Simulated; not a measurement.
A set of 12 reactions (ligand exchange), with CCSD(T)/CBS values in kJ/mol:

```json
{"reaction": "`NC[SiH2][AlH2]` + HCl → `[AlH2][SiH2]Cl` + CH₃NH₂", "ΔE": "-106.8"}
{"reaction": "`[AlH2][SiH2]BC[SiH3]` + `CC(C)S` → `CC(C)S[SiH3]` + `CB[SiH2][AlH2]`", "ΔE": "-39.6"}
{"reaction": "`C[SiH2][AlH][O][SiH3]` + `BN[SiH3]` → `BN([SiH3])[SiH2]C` + `[AlH2][O][SiH3]`", "ΔE": "-48.1"}
{"reaction": "`F[SiH]1CB1[SiH3]` + `[NH2][AlH][OH]` → `[OH][AlH][NH][SiH3]` + `F[SiH]1BC1`", "ΔE": "-33.9"}
{"reaction": "`C#[C][AlH][CH3]` + CH₃SH → `[CH3][AlH][S]C` + `C#C`", "ΔE": "-49.4"}
{"reaction": "`[CH3][SnH2][SiH2][InH][Cl]` + H–F → `[F][InH][Cl]` + `[CH3][SnH2][SiH3]`", "ΔE": "-2.8"}
{"reaction": "`O[SiH2][SnH2][Cl]` + `O[Si](O)(O)S` → `O[SiH2]S[Si](O)(O)O` + `[Cl][SnH3]`", "ΔE": "-51.2"}
{"reaction": "`N=C[CH2][GaH][NH2]` + `O[SiH3]` → `[NH2][GaH][O][SiH3]` + `CC=N`", "ΔE": "-83.9"}
{"reaction": "`B[C](=C)[AlH][CH3]` + `O[SiH3]` → `[CH3][AlH][O][SiH3]` + `BC=C`", "ΔE": "-164.5"}
{"reaction": "`O=C([SiH3])O[SiH2]F` + `C[O][Mg][OH]` → `C[O][Mg][O][SiH3]` + `O=CO[SiH2]F`", "ΔE": "-137.9"}
{"reaction": "`CO[SiH2][SiH](O)F` + `CN[SiH2]Cl` → `CN([SiH2]Cl)[SiH](O)F` + `CO[SiH3]`", "ΔE": "-94.4"}
{"reaction": "`N[SiH2][SeH]` + `OCF` → `FCO[SiH2][SeH]` + NH₃", "ΔE": "-40.4"}
```

Gas-phase electronic energies from the program, PBE0-D4/def2-TZVP geometries. CCSD(T)/CBS is the MP2 limit (def2-TZVPP, def2-QZVPP) plus CCSD(T) − MP2 in def2-TZVPP, frozen cores. This one scheme is used for every species. Functionals use def2-TZVPP. B3LYP here is the variant with VWN-RPA as its local correlation; programs differ in this. Elements past krypton have def2 core potentials. For Ga, In, Mg, Se, Sn outer-core shells are correlated without core-valence functions, which leaves a few kJ/mol of doubt a bond. Scalar relativity is left out up to krypton. Each species was taken in one conformer, which may not be the lowest.

Question: Give the mean, mean absolute and largest difference (level minus CCSD(T)/CBS, kJ/mol) for: PBE-D4, B3LYP-D4, ωB97X-V, B2PLYP, PBE, r2SCAN, PBE0, SCS-MP2/def2-TZVPP, CCSD/def2-TZVPP, CCSD(T)/def2-TZVPP, HF/def2-QZVPP, MP2/def2-QZVPP, SCS-MP2/def2-QZVPP, MP2/CBS(def2). (Estimate.)

Answer: the program gave:
```json
{"level": "PBE-D4", "mean": "9.8", "mean absolute": "10.4", "largest": "23.1"}
{"level": "B3LYP-D4", "mean": "-0.2", "mean absolute": "2.9", "largest": "-7.5"}
{"level": "ωB97X-V", "mean": "-0.8", "mean absolute": "3.8", "largest": "-15.9"}
{"level": "B2PLYP", "mean": "-1.8", "mean absolute": "4.4", "largest": "-15.9"}
{"level": "PBE", "mean": "10.3", "mean absolute": "11.5", "largest": "28.5"}
{"level": "r2SCAN", "mean": "0.2", "mean absolute": "4.3", "largest": "-12.7"}
{"level": "PBE0", "mean": "6.4", "mean absolute": "7.0", "largest": "20.1"}
{"level": "SCS-MP2/def2-TZVPP", "mean": "-4.4", "mean absolute": "5.5", "largest": "-9.0"}
{"level": "CCSD/def2-TZVPP", "mean": "-1.4", "mean absolute": "3.1", "largest": "-7.4"}
{"level": "CCSD(T)/def2-TZVPP", "mean": "-0.2", "mean absolute": "2.2", "largest": "-5.4"}
{"level": "HF/def2-QZVPP", "mean": "-13.0", "mean absolute": "15.2", "largest": "-38.1"}
{"level": "MP2/def2-QZVPP", "mean": "-2.8", "mean absolute": "3.5", "largest": "-10.6"}
{"level": "SCS-MP2/def2-QZVPP", "mean": "-4.7", "mean absolute": "5.3", "largest": "-10.0"}
{"level": "MP2/CBS(def2)", "mean": "-2.3", "mean absolute": "3.6", "largest": "-10.3"}
```

The largest T1 diagnostic in the set is 0.015, for `O=C([SiH3])O[SiH2]F` (customary mark 0.02).

CCSD(T)/CBS is a level of theory with its own doubt, and the functionals carry their triple-zeta basis error, so these figures describe this set and don't rank the functionals.

Wall times of runs on species here (2 to 15 atoms): PBE-D4/def2-TZVPP single point (47 runs), 0.2 to 6 s each on 2 to 4 threads, plus one NVIDIA H100 GPU for 6 of the runs; B3LYP-D4/def2-TZVPP single point (47 runs), 0.25 to 9 s each on 2 to 4 threads, plus one NVIDIA H100 GPU for 6 of the runs; wB97X-V/def2-TZVPP single point (47 runs), 0.4 to 15 s each on 2 to 4 threads, plus one NVIDIA H100 GPU for 6 of the runs; MP2/def2-QZVPP single point (39 runs), 3.3 to 39 s each on 2 to 4 threads, plus one NVIDIA H100 GPU for 6 of the runs; CCSD(T)/def2-TZVPP single point (47 runs), 0.25 s to 17 min each on 2 to 4 threads, plus one NVIDIA H100 GPU for 8 of the runs; PBE0-D4/def2-TZVP vibrational analysis (34 runs), 1.2 s to 4.4 min each on 2 to 4 threads, plus one NVIDIA H100 GPU for 2 of the runs. They ran on various AMD EPYC, Arm Neoverse and Intel Xeon processors (where recorded). Some hosts and some GPUs were shared, and the program was a development build.
